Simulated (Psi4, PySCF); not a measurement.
Intermolecular potential of F6Se ··· HCl (SMILES F[Se](F)(F)(F)(F)F and Cl). Monomers: optimised at B3LYP-D3(BJ) (def2-TZVP), held rigid. Orientation: lowest of the rigid-body minima from ten starts at GFN2-xTB. R is the distance of the centres of mass, along which the second monomer moves. The table gives interaction energies.

| R / Å | A | B | C |
|---|---|---|---|
| 3.29 | 53.56 | 63.75 | 47.12 |
| 3.50 | 25.10 | 32.32 | 21.60 |
| 3.67 | 13.32 | 18.51 | 10.80 |
| 3.88 | 5.83 | 9.26 | 4.03 |
| 4.07 | 2.50 | 4.97 | 1.23 |
| 4.33 | 0.48 | 2.16 | -0.22 |
| 4.68 | -0.27 | 0.76 | -0.55 |
| 5.20 | -0.25 | 0.20 | -0.30 |
| 5.87 | -0.14 | 0.05 | -0.05 |
| 6.89 | -0.07 | 0.01 | 0.00 |
| 8.18 | -0.03 | 0.00 | 0.00 |

Energies in kJ/mol.

Question: Assign the columns to these levels of theory: HF/aug-cc-pVTZ, counterpoise-corrected in Psi4; PBE/def2-TZVP, counterpoise-corrected in Psi4 1.11; restricted Hartree-Fock/LANL2DZ, with its core potentials past Ne, no counterpoise correction run with PySCF 2.14.0.

Answer: A is RHF/LANL2DZ; B is HF/aug-cc-pVTZ; C is PBE/def2-TZVP.
